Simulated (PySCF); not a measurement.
PySCF job for Al(OH)(SiH3)2 (AlH7OSi2), SMILES [OH][Al]([SiH3])[SiH3], B3LYP/def2-TZVP. Geometry: r2SCAN-D4/def2-SVP. A frequency run showed that this geometry is not a minimum. The structure was generated by enumeration; whether it is a known compound was not checked. One conformer was computed; it need not be the lowest.

```python
import numpy as np
from pyscf import gto, scf, dft, lo
from pyscf.data import radii
from pyscf.prop.polarizability import rks as pol

mol = gto.M(
    atom='''
    Al   -0.31251779   -0.28700607    0.00008693
    O    -1.54696163   -1.41930031    0.00169082
    H    -2.24733865   -2.06205250    0.00344160
    Si   -0.69958485    1.80016470   -1.24164717
    H     0.49515479    2.70509407   -1.22642837
    H    -1.84913787    2.57216141   -0.66296953
    H    -1.03891968    1.53103577   -2.67823030
    Si    1.73505173   -0.85007892    1.24047313
    H     2.74911860    0.25297109    1.20203891
    H     2.39161589   -2.07777450    0.68023544
    H     1.44139486   -1.13715492    2.68369227
    ''',
    basis='def2-TZVP',
    charge=0,
    spin=0,
    max_memory=1600,
    verbose=4,
)
mf = dft.RKS(mol, xc='b3lyp').density_fit(auxbasis='def2-universal-jkfit')
mf.grids.level = 3
mf.conv_tol = 1e-10
mf.max_cycle = 100
mf.kernel()
mf.analyze()

# [left out here: the lines that compute and print the populations, bond orders and multipoles]
```

It prints:

```
PySCF version 2.14.0

[INPUT] verbose = 4
[INPUT] num. atoms = 11
[INPUT] num. electrons = 56
[INPUT] charge = 0
[INPUT] spin (= nelec alpha-beta = 2S) = 0
[INPUT] symmetry False subgroup None
[INPUT] Mole.unit = angstrom
[INPUT] Symbol           X                Y                Z      unit          X                Y                Z       unit  Magmom
[INPUT]  1 Al    -0.312517790000  -0.287006070000   0.000086930000 AA   -0.590573032154  -0.542362868388   0.000164273892 Bohr   0.0
[INPUT]  2 O     -1.546961630000  -1.419300310000   0.001690820000 AA   -2.923333805911  -2.682088874410   0.003195186726 Bohr   0.0
[INPUT]  3 H     -2.247338650000  -2.062052500000   0.003441600000 AA   -4.246854557650  -3.896714479475   0.006503681430 Bohr   0.0
[INPUT]  4 Si    -0.699584850000   1.800164700000  -1.241647170000 AA   -1.322023767395   3.401818262110  -2.346373094641 Bohr   0.0
[INPUT]  5 H      0.495154790000   2.705094070000  -1.226428370000 AA    0.935706942367   5.111886933485  -2.317613730697 Bohr   0.0
[INPUT]  6 H     -1.849137870000   2.572161410000  -0.662969530000 AA   -3.494364140862   4.860680613075  -1.252830840632 Bohr   0.0
[INPUT]  7 H     -1.038919680000   1.531035770000  -2.678230300000 AA   -1.963273660621   2.893238292213  -5.061121765512 Bohr   0.0
[INPUT]  8 Si     1.735051730000  -0.850078920000   1.240473130000 AA    3.278772581653  -1.606416343066   2.344154480582 Bohr   0.0
[INPUT]  9 H      2.749118600000   0.252971090000   1.202038910000 AA    5.195081237948   0.478046077533   2.271524330971 Bohr   0.0
[INPUT] 10 H      2.391615890000  -2.077774500000   0.680235440000 AA    4.519499027258  -3.926424753605   1.285458681823 Bohr   0.0
[INPUT] 11 H      1.441394860000  -1.137154920000   2.683692270000 AA    2.723841522756  -2.148911360002   5.071443392912 Bohr   0.0

nuclear repulsion = 238.431566463354
number of shells = 78
number of NR pGTOs = 291
number of NR cGTOs = 184
basis = def2-TZVP
ecp = {}


[settings echo left out]
init E= -900.775804598224
  HOMO = -0.256380820559471  LUMO = -0.095851590181568  gap/eV = 4.36822
cycle= 1 E= -900.872337281181  delta_E= -0.0965  |g|= 0.896  |ddm|= 2.41
  HOMO = -0.122981065424781  LUMO = -0.0536917617705736  gap/eV = 1.88546
cycle= 2 E= -900.149705113052  delta_E= 0.723  |g|= 2.01  |ddm|= 2.23
  HOMO = -0.23960536330938  LUMO = -0.071197408292184  gap/eV = 4.58261
cycle= 3 E= -901.011605363227  delta_E= -0.862  |g|= 0.129  |ddm|=  1.9
  HOMO = -0.249017918818623  LUMO = -0.072209430409397  gap/eV = 4.81120
cycle= 4 E= -901.016250334547  delta_E= -0.00464  |g|= 0.0352  |ddm|= 0.147
  HOMO = -0.246182322234105  LUMO = -0.0709439513337527  gap/eV = 4.76848
cycle= 5 E= -901.016577263709  delta_E= -0.000327  |g|= 0.00908  |ddm|= 0.0402
  HOMO = -0.246481552570387  LUMO = -0.0707759806106094  gap/eV = 4.78119
cycle= 6 E= -901.016592011036  delta_E= -1.47e-05  |g|= 0.00204  |ddm|= 0.00832
  HOMO = -0.246449529683943  LUMO = -0.0707988800313816  gap/eV = 4.77970
cycle= 7 E= -901.016592944982  delta_E= -9.34e-07  |g|= 0.000242  |ddm|= 0.0023
  HOMO = -0.246445471148235  LUMO = -0.0707810506709657  gap/eV = 4.78007
cycle= 8 E= -901.016592963641  delta_E= -1.87e-08  |g|= 9e-05  |ddm|= 0.000409
  HOMO = -0.246457110910598  LUMO = -0.0707924230469316  gap/eV = 4.78008
cycle= 9 E= -901.016592965651  delta_E= -2.01e-09  |g|= 1.83e-05  |ddm|= 0.000108
  HOMO = -0.246453566639758  LUMO = -0.070789739545586  gap/eV = 4.78006
cycle= 10 E= -901.016592965726  delta_E= -7.46e-11  |g|= 5.66e-06  |ddm|= 2.07e-05
  HOMO = -0.246454912869808  LUMO = -0.0707909400099313  gap/eV = 4.78006
Extra cycle  E= -901.016592965722  delta_E= 3.41e-12  |g|= 8.49e-06  |ddm|= 1.09e-05
converged SCF energy = -901.016592965722
**** SCF Summaries ****
Total Energy =                        -901.016592965722339
Nuclear Repulsion Energy =             238.431566463353818
One-electron Energy =                -1723.579791487600232
Two-electron Energy =                  584.131632058524019
Two-electron Coulomb Energy =          655.939645143173266
DFT Exchange-Correlation Energy =      -71.808013084649218
HOMO-LUMO gap [eV] =                     4.780060175296912
**** MO energy ****
MO #1   energy= -66.0949922751691  occ= 2
MO #2   energy= -66.0949892826189  occ= 2
MO #3   energy= -56.0348055517462  occ= 2
MO #4   energy= -19.1159741790916  occ= 2
MO #5   energy= -5.25928035697554  occ= 2
MO #6   energy= -5.25927744226264  occ= 2
MO #7   energy= -4.1418966807292   occ= 2
MO #8   energy= -3.61698859675661  occ= 2
MO #9   energy= -3.61698562515165  occ= 2
MO #10  energy= -3.61696760412989  occ= 2
MO #11  energy= -3.61696420390982  occ= 2
MO #12  energy= -3.61644897172437  occ= 2
MO #13  energy= -3.61644810076833  occ= 2
MO #14  energy= -2.69896048493271  occ= 2
MO #15  energy= -2.69295146620075  occ= 2
MO #16  energy= -2.69153470431886  occ= 2
MO #17  energy= -0.97802817486351  occ= 2
MO #18  energy= -0.552004056775771 occ= 2
MO #19  energy= -0.526115423887873 occ= 2
[...]
pop of  0 Al 2pz          1.99977
pop of  0 Al 3px          0.47654
pop of  0 Al 3py          0.48793
pop of  0 Al 3pz          0.35986
pop of  0 Al 4px          0.00704
pop of  0 Al 4py          0.00731
pop of  0 Al 4pz          0.00489
pop of  0 Al 5px          0.00107
pop of  0 Al 5py          0.00113
pop of  0 Al 5pz          0.00082
pop of  0 Al 6px          0.00032
pop of  0 Al 6py          0.00028
pop of  0 Al 6pz          0.00009
pop of  0 Al 3dxy         0.00399
pop of  0 Al 3dyz         0.00572
pop of  0 Al 3dz^2        0.00114
pop of  0 Al 3dxz         0.00634
pop of  0 Al 3dx2-y2      0.01226
pop of  0 Al 4dxy         0.00114
pop of  0 Al 4dyz         0.00083
pop of  0 Al 4dz^2        0.00038
pop of  0 Al 4dxz         0.00089
pop of  0 Al 4dx2-y2      0.00181
pop of  0 Al 4f-3         0.00082
pop of  0 Al 4f-2         0.00044
pop of  0 Al 4f-1         0.00020
pop of  0 Al 4f+0         0.00054
pop of  0 Al 4f+1         0.00020
pop of  0 Al 4f+2         0.00098
pop of  0 Al 4f+3         0.00062
pop of  1 O 1s            1.99994
pop of  1 O 2s            1.56955
pop of  1 O 3s            0.00161
pop of  1 O 4s            0.00063
pop of  1 O 5s            0.00007
pop of  1 O 2px           1.64746
pop of  1 O 2py           1.68309
pop of  1 O 2pz           1.84939
pop of  1 O 3px           0.00496
pop of  1 O 3py           0.00544
pop of  1 O 3pz           0.00650
pop of  1 O 4px           0.00061
pop of  1 O 4py           0.00054
pop of  1 O 4pz           0.00019
pop of  1 O 3dxy          0.00264
pop of  1 O 3dyz          0.00003
pop of  1 O 3dz^2         0.00086
pop of  1 O 3dxz          0.00003
pop of  1 O 3dx2-y2       0.00005
pop of  1 O 4dxy          0.00025
pop of  1 O 4dyz          0.00002
pop of  1 O 4dz^2         0.00008
pop of  1 O 4dxz          0.00003
pop of  1 O 4dx2-y2       0.00005
pop of  1 O 4f-3          0.00060
pop of  1 O 4f-2          0.00021
pop of  1 O 4f-1          0.00022
pop of  1 O 4f+0          0.00012
pop of  1 O 4f+1          0.00025
pop of  1 O 4f+2          0.00000
pop of  1 O 4f+3          0.00049
pop of  2 H 1s            0.61850
pop of  2 H 2s            0.00598
pop of  2 H 3s            0.00706
pop of  2 H 2px           0.00097
pop of  2 H 2py           0.00105
pop of  2 H 2pz           0.00137
pop of  3 Si 1s           1.99999
pop of  3 Si 2s           1.99964
pop of  3 Si 3s           1.13663
pop of  3 Si 4s           0.00263
pop of  3 Si 5s           0.00024
pop of  3 Si 2px          1.99984
pop of  3 Si 2py          1.99984
pop of  3 Si 2pz          1.99984
pop of  3 Si 3px          0.84671
pop of  3 Si 3py          0.96509
pop of  3 Si 3pz          0.89064
pop of  3 Si 4px          0.00705
pop of  3 Si 4py          0.00536
pop of  3 Si 4pz          0.00601
pop of  3 Si 5px          0.00053
pop of  3 Si 5py          0.00031
pop of  3 Si 5pz          0.00043
pop of  3 Si 6px          0.00007
pop of  3 Si 6py          0.00005
pop of  3 Si 6pz          0.00006
pop of  3 Si 3dxy         0.00584
pop of  3 Si 3dyz         0.00571
pop of  3 Si 3dz^2        0.00487
pop of  3 Si 3dxz         0.00328
pop of  3 Si 3dx2-y2      0.00448
pop of  3 Si 4dxy         0.00264
pop of  3 Si 4dyz         0.00036
pop of  3 Si 4dz^2        0.00224
pop of  3 Si 4dxz         0.00063
pop of  3 Si 4dx2-y2      0.00022
pop of  3 Si 4f-3         0.00088
pop of  3 Si 4f-2         0.00030
pop of  3 Si 4f-1         0.00034
pop of  3 Si 4f+0         0.00061
pop of  3 Si 4f+1         0.00020
pop of  3 Si 4f+2         0.00016
pop of  3 Si 4f+3         0.00021
pop of  4 H 1s            1.07576
pop of  4 H 2s            0.00258
pop of  4 H 3s            0.00051
pop of  4 H 2px           0.00204
pop of  4 H 2py           0.00128
pop of  4 H 2pz           0.00001
pop of  5 H 1s            1.07055
pop of  5 H 2s            0.00259
pop of  5 H 3s            0.00044
pop of  5 H 2px           0.00187
pop of  5 H 2py           0.00090
pop of  5 H 2pz           0.00043
pop of  6 H 1s            1.07069
pop of  6 H 2s            0.00262
pop of  6 H 3s            0.00044
pop of  6 H 2px           0.00018
pop of  6 H 2py           0.00008
pop of  6 H 2pz           0.00294
pop of  7 Si 1s           1.99999
pop of  7 Si 2s           1.99964
pop of  7 Si 3s           1.13664
pop of  7 Si 4s           0.00263
pop of  7 Si 5s           0.00024
pop of  7 Si 2px          1.99984
pop of  7 Si 2py          1.99984
pop of  7 Si 2pz          1.99984
pop of  7 Si 3px          0.95845
pop of  7 Si 3py          0.85318
pop of  7 Si 3pz          0.89083
pop of  7 Si 4px          0.00542
pop of  7 Si 4py          0.00699
pop of  7 Si 4pz          0.00602
pop of  7 Si 5px          0.00032
pop of  7 Si 5py          0.00052
pop of  7 Si 5pz          0.00043
pop of  7 Si 6px          0.00005
pop of  7 Si 6py          0.00007
pop of  7 Si 6pz          0.00006
pop of  7 Si 3dxy         0.00645
pop of  7 Si 3dyz         0.00331
pop of  7 Si 3dz^2        0.00498
pop of  7 Si 3dxz         0.00552
pop of  7 Si 3dx2-y2      0.00392
pop of  7 Si 4dxy         0.00248
pop of  7 Si 4dyz         0.00061
pop of  7 Si 4dz^2        0.00229
pop of  7 Si 4dxz         0.00031
pop of  7 Si 4dx2-y2      0.00041
pop of  7 Si 4f-3         0.00041
pop of  7 Si 4f-2         0.00031
pop of  7 Si 4f-1         0.00014
pop of  7 Si 4f+0         0.00064
pop of  7 Si 4f+1         0.00038
pop of  7 Si 4f+2         0.00012
pop of  7 Si 4f+3         0.00070
pop of  8 H 1s            1.07576
pop of  8 H 2s            0.00258
pop of  8 H 3s            0.00051
pop of  8 H 2px           0.00159
pop of  8 H 2py           0.00173
pop of  8 H 2pz           0.00001
pop of  9 H 1s            1.07056
pop of  9 H 2s            0.00260
pop of  9 H 3s            0.00044
pop of  9 H 2px           0.00066
pop of  9 H 2py           0.00214
pop of  9 H 2pz           0.00040
pop of  10 H 1s           1.07068
pop of  10 H 2s           0.00261
pop of  10 H 3s           0.00044
pop of  10 H 2px          0.00010
pop of  10 H 2py          0.00014
pop of  10 H 2pz          0.00296
 [note: PySCF takes these on meta-Lowdin orbitals]
 ** Mulliken atomic charges  **
charge of    0Al =      0.67067
charge of    1O =     -0.77593
charge of    2H =      0.36507
charge of    3Si =      0.10603
charge of    4H =     -0.08218
charge of    5H =     -0.07678
charge of    6H =     -0.07695
charge of    7Si =      0.10599
charge of    8H =     -0.08218
charge of    9H =     -0.07680
charge of   10H =     -0.07693
Dipole moment(X, Y, Z, Debye): -1.14256, -1.05035,  0.00071
Mulliken charges [ 0.5848 -0.5789  0.3089 -0.008  -0.048  -0.0508 -0.0505 -0.0081 -0.0479
 -0.0508 -0.0506] spin [0. 0. 0. 0. 0. 0. 0. 0. 0. 0. 0.]
lowdin charges [-0.0617 -0.1006  0.1687  0.0934 -0.0333 -0.0315 -0.0317  0.0933 -0.0333
 -0.0315 -0.0317] spin [0. 0. 0. 0. 0. 0. 0. 0. 0. 0. 0.]
meta_lowdin charges [ 0.6707 -0.7759  0.3651  0.106  -0.0822 -0.0768 -0.0769  0.106  -0.0822
 -0.0768 -0.0769] spin [0. 0. 0. 0. 0. 0. 0. 0. 0. 0. 0.]
IAO charges [ 0.7613 -0.8169  0.3826  0.1536 -0.1099 -0.1035 -0.1036  0.1535 -0.1099
 -0.1035 -0.1036] spin [0. 0. 0. 0. 0. 0. 0. 0. 0. 0. 0.]
bond order Al1-O2: Mayer 1.121, Wiberg (Lowdin) 1.780
bond order O2-H3: Mayer 0.863, Wiberg (Lowdin) 1.047
bond order Al1-Si4: Mayer 0.866, Wiberg (Lowdin) 1.109
bond order Si4-H5: Mayer 0.942, Wiberg (Lowdin) 0.951
bond order Si4-H6: Mayer 0.938, Wiberg (Lowdin) 0.947
bond order Si4-H7: Mayer 0.938, Wiberg (Lowdin) 0.947
bond order Al1-Si8: Mayer 0.866, Wiberg (Lowdin) 1.109
bond order Si8-H9: Mayer 0.942, Wiberg (Lowdin) 0.951
bond order Si8-H10: Mayer 0.938, Wiberg (Lowdin) 0.947
bond order Si8-H11: Mayer 0.938, Wiberg (Lowdin) 0.947
dipole / D [-1.1426e+00 -1.0504e+00  7.0000e-04] traceless quadrupole (Buckingham) / D A [[ 0.8773  6.1934 -4.5743]
 [ 6.1934 -0.1764  4.9627]
 [-4.5743  4.9627 -0.701 ]]
ESP charges [ 0.8433 -0.9087  0.4898 -0.1288 -0.042  -0.0207 -0.02   -0.1334 -0.0413
 -0.0195 -0.0187]
Isotropic polarizability 96.2882754871
Polarizability anisotropy 7.32885150137
 [note: this figure uses only the diagonal elements in the input axes; the off-diagonal ones (xy -10.65, xz 15.78, yz -17.18 bohr^3) are large here, so the true anisotropy is much larger]
```

The calculation finished and met its thresholds.
